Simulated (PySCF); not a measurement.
# Br, SMILES `[Br]` (charge 0, multiplicity 2)

All values below come from B3LYP-D3(BJ)/def2-TZVP (PySCF).

| Property | Value |
|---|---|
| highest occupied spin orbital | -8.51 eV |
| dipole moment | 0.00 D |
| total energy | -70045.94 eV |
| cost | very roughly 4 core-seconds |

Bonded distances (Å): .
Charge 0, spin multiplicity 2.
